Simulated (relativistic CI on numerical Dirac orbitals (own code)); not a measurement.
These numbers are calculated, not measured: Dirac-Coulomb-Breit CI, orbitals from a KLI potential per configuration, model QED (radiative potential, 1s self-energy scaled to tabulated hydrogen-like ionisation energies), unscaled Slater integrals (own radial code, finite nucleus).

Configuration list (outside the closed core [Ar] 3d10): 4s²4p⁶4d⁵, 4s²4p⁶4d⁴4f, 4s²4p⁵4d⁶, 4s²4p⁵4d⁵4f, 4s4p⁶4d⁶, 4s4p⁶4d⁵4f, 4s²4p⁶4d⁴5s, 4s²4p⁶4d³4f5s, 4s²4p⁶4d⁴5p, 4s²4p⁶4d⁴5d, 4s²4p⁵4d⁵5s, 4s²4p⁶4d⁴5f, 4p⁶4d⁶4f, 4s²4p⁶4d³5s5p, 4s4p⁶4d⁴4f5s, 4s²4p⁶4d⁴5g, 4s²4p⁶4d⁴6s, 4p⁶4d⁷, 4p⁵4d⁸, 4p⁵4d⁷4f, 4s²4p⁶4d³5s², 4s²4p⁶4d²4f5s², 4s²4p⁵4d³4f5s², 4s4p⁶4d³4f5s². Double excitations out of closed p, d and f shells are left out; levels of such configurations are missing from the list, as are those of other unlisted configurations, and high levels can miss mixing partners. These lack a partner that the ground configuration has and come out too high: 4s²4p⁵4d⁵5s.

At this charge energies of transitions that change n are usually good to better than 1 %, and those within a shell (Δn = 0) to a few per cent.

Outline of the computed level scheme of Fm LX. Lowest level of each configuration: 4s²4p⁶4d⁵ ²D5/2 at 0.000 eV; 4s²4p⁶4d⁴4f ⁴G°5/2 at 312.245 eV; 4s²4p⁵4d⁶ ⁴G°11/2 at 352.317 eV.

Some strong electric-dipole decays among the lowest 45 levels: 4s²4p⁵4d⁶ ⁴D°7/2 → 4s²4p⁶4d⁵ ²D5/2 (2.5e+11 s⁻¹); 4s²4p⁵4d⁶ ⁴D°7/2 → 4s²4p⁶4d⁵ ²D5/2 (2.5e+11 s⁻¹); 4s²4p⁶4d⁴4f ²F°7/2 → 4s²4p⁶4d⁵ ²D5/2 (5.2e+10 s⁻¹); 4s²4p⁵4d⁶ ⁴D°7/2 → 4s²4p⁶4d⁵ ²G9/2 (1.7e+10 s⁻¹); 4s²4p⁵4d⁶ ⁴G°11/2 → 4s²4p⁶4d⁵ ²H11/2 (1.5e+10 s⁻¹); 4s²4p⁵4d⁶ ⁴F°9/2 → 4s²4p⁶4d⁵ ⁴G7/2 (1.0e+10 s⁻¹); 4s²4p⁵4d⁶ ⁴F°9/2 → 4s²4p⁶4d⁵ ²H11/2 (9.4e+09 s⁻¹); 4s²4p⁵4d⁶ ⁴G°11/2 → 4s²4p⁶4d⁵ ²G9/2 (7.6e+09 s⁻¹).

LS names give the leading component of a level, which can be under half, so a name can repeat, a term be missing and a line seem to break the LS rules.

The run behind this took 16 s on one thread of Intel Xeon Platinum 8375C (Ice Lake). The host was shared, so the time is rough.
